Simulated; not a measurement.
The gradient vanishes at this geometry of H9N3Si3 (drawn as N1[SiH2]N[SiH2]N[SiH2]1).

```xyz
15

Si     1.9490     0.0001     0.0000
N      0.7529    -1.3040     0.0000
Si    -0.9744    -1.6879     0.0000
N     -1.5057     0.0000     0.0001
Si    -0.9745     1.6878     0.0000
N      0.7528     1.3040     0.0000
H      3.0335     1.0964     0.0000
H      3.0336    -1.0962     0.0000
H      1.2645    -2.1901     0.0000
H     -0.5673    -3.1753     0.0001
H     -2.4661    -2.0791    -0.0001
H     -2.5289    -0.0001     0.0000
H     -2.4662     2.0789    -0.0001
H     -0.5674     3.1753     0.0001
H      1.2644     2.1901     0.0000
```
Charge 0, spin multiplicity 1.

**Question.** Minimum or saddle, according to PBE/def2-TZVP, restricted?

**Answer.** Saddle of order 3, 770i, 770i, 606i cm⁻¹. Harmonic wavenumbers (cm⁻¹): 770i, 770i, 606i, 125, 125, 186 (the lowest ones). The lowest imaginary mode moves mainly H7, H8, H14, H10. Stepping along it and relaxing lowers the energy by 139.8 kcal/mol: the bonds are kept (that point against this one: H–Si 1.49/1.50 against 1.54 Å; sorted bond angles differing by up to 69°; N–Si–N–Si torsions 8/39/46/47° against 0°), and the point group is then Cs (minimum).
